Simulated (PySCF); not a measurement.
Ranking problems on computed properties.

All species are isolated and taken at one optimised geometry, non-relativistic unless stated; the electronic structure was computed with PySCF and density fitting.

The conformers computed, where there is a choice (atom-mapped SMILES and torsion angles):
- `[CH2:1]=[CH:2][c:3]1[s:4][cH:5][cH:6][c:7](=[O:8])[c:9]1[F:10]`: C1–C2–C3–S4 0°
- `[CH:1]#[C:2][CH2:3][Si@@H:4]1[CH2:5][C@@H:6]([C:7]#[N:8])[SiH2:9]1`: C2–C3–Si4–C5 56°
- `[CH3:1][CH2:2][P@@:3]1(=[S:4])[C@H:5]([CH3:6])[C@@H:7]1[CH3:8]`: C1–C2–P3–S4 58°
- `[CH3:1][S:2][CH2:3][PH:4][CH:5]1[CH2:6][CH2:7][CH2:8]1`: C1–S2–C3–P4 64°, S2–C3–P4–C5 75°, C3–P4–C5–C6 60°
- `[CH2:1]=[C:2]([CH3:3])[P:4]([CH3:5])[CH2:6][S:7][CH3:8]`: C1–C2–P4–C5 132°, C2–P4–C6–S7 164°, P4–C6–S7–C8 168°
- `[CH3:1][CH2:2][C@H:3]([CH3:4])[n:5]1[cH:6][n:7][n:8][cH:9]1`: C1–C2–C3–C4 -176°, C2–C3–N5–C6 63°
- `[CH3:1][C:2]([CH3:3])([CH3:4])[n:5]1[cH:6][n:7][n:8][cH:9]1`: C1–C2–N5–C6 60°
- `[CH2:1]=[C:2]([C@@H:3]([CH3:4])[C:5]([F:6])([F:7])[F:8])[S@@:9]([CH3:10])=[O:11]`: C1–C2–C3–C4 -65°, C2–C3–C5–F6 50°, C1–C2–S9–C10 81°

The conformers of `C[C@@H]1CCCC[P@H]1=S` and `N#CC[C@@H]1CC(=O)CCO1` aren't listed.

Question: Rank by HOMO energy, lowest first (PBE0/pcSseg-1 at GFN2-xTB geometries).
A. `[C@H]1(C)[P@@H](CCCC1)=S`
B. `N#CC#CF`
C. `C1(=O)C[C@H](OCC1)CC#N`
D. `CC[P@@]1(=S)[C@H](C)[C@@H]1C`
E. `C1C(CC1)PCSC`
F. `C#CC[Si@@H]1C[C@@H](C#N)[SiH2]1`
G. `C=Cc1sccc(=O)c1F`

Answer: B (-9.00 eV), F (-7.79 eV), C (-7.51 eV), G (-7.07 eV), A (-6.39 eV), E (-6.25 eV), D (-6.13 eV).

Question: Rank by dipole moment, lowest first (PBE0/pcSseg-1 at GFN2-xTB geometries).
A. `CSCPC1CCC1`
B. `CC[C@H](C)n1cnnc1`
C. `C=C(C)P(C)CSC`
D. `CC[P@@]1(=S)[C@H](C)[C@@H]1C`
E. `n1cn(cn1)C(C)(C)C`

Answer: A (0.91 D), C (2.04 D), D (4.37 D), B (6.47 D), E (6.70 D).

Question: Rank by HOMO–LUMO gap, lowest first (PBE0/pcSseg-1 at GFN2-xTB geometries).
A. `CSCPC1CCC1`
B. `C(#N)C#CF`
C. `C=C([C@@H](C)C(F)(F)F)[S@@](C)=O`
D. `C[C@@H]1CCCC[P@H]1=S`
E. `C=C(C)P(C)CSC`

Answer: C (6.07 eV), E (6.45 eV), A (6.86 eV), D (7.10 eV), B (7.72 eV).

Question: Rank by smallest rotational constant, lowest first (GFN2-xTB).
A. `C(C#CF)#N`
B. `CC(C)(C)n1cnnc1`
C. `CC[C@H](C)n1cnnc1`
D. `c1(=O)ccsc(C=C)c1F`
E. `C=C([C@@H](C)C(F)(F)F)[S@@](C)=O`
F. `CC[P@@]1(=S)[C@H](C)[C@@H]1C`

Answer: E (0.590 GHz), D (0.675 GHz), F (0.945 GHz), C (1.076 GHz), B (1.140 GHz), A (2.081 GHz).

Time and hardware: 11 timed runs behind this (PBE0/pcSseg-1 NMR shielding; inputs of 5 to 21 atoms) took 3.1 s to 2.5 min of wall time each (median 92 s), on one thread of various Arm Neoverse and Intel Xeon processors (where recorded). Some hosts were shared, so the times are rough.
